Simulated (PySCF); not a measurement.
## Bonding in GaMe2(k2-BH4)

Compound: GaMe2(k2-BH4), C₂H₁₀BGa.
Geometry (PBE0-D3(BJ)/def2-SVP, Å), atoms numbered from 1 in this order:
```
atom  x, y, z in Å
Ga1    0.1517   -0.1494    0.1114
C2    -0.3506   -0.6441    1.9360
H3    -0.3087   -1.7354    2.0736
H4    -1.3657   -0.2959    2.1733
H5     0.3491   -0.1934    2.6577
C6     1.7328   -0.5832   -0.9560
H7     1.6287   -0.2090   -1.9842
H8     1.8956   -1.6714   -0.9891
H9     2.6305   -0.1282   -0.5087
B10   -1.3142    1.1471   -0.9217
H11   -2.3290    1.4869   -0.3568
H12   -1.0926    1.5124   -2.0539
H13   -1.3155   -0.1413   -0.9403
H14   -0.3315    1.5611   -0.1981
```

Bond orders from the PBE0/pcSseg-1 (pcSseg-2 on Ga) density (PySCF). Isolated species at its PBE0-D3(BJ)/def2-SVP geometry, gas phase. The calculation is non-relativistic, for gallium too.

(1) Set the Mayer orders of the bonds between heavy atoms beside their lengths.

(2) And the bonds to hydrogen?

(3) Sum the orders of all bonds at each heavy atom with more than one neighbour.

## Answers

(1) 
```json
{"bond": "Ga1–C2", "length (Å)": "1.956", "Mayer order": "1.098"}
{"bond": "Ga1–C6", "length (Å)": "1.956", "Mayer order": "1.098"}
{"bond": "Ga1–B10", "length (Å)": "2.213", "Mayer order": "0.469"}
```

(2) Ga–H: 0.35 (2 bonds); C–H: 0.93 (6 bonds); B–H: 0.59 to 0.98 (4 bonds).

(3) Ga1 3.371, C2 3.889, C6 3.889, B10 3.600. Orders between atoms that aren't bonded are not in these sums.

The Mayer order sums products of elements of PS (density times overlap matrix) between the two atoms' basis functions, so it depends on the basis set.

Time and hardware: the PBE0/pcSseg-1 Ga:pcSseg-2 NMR shielding run behind this (14 atoms in its input) took 69 s (wall time) on one thread of Intel Xeon at 2.5 GHz, with a peak memory of 0.94 GiB. The host was shared, so the time is rough.
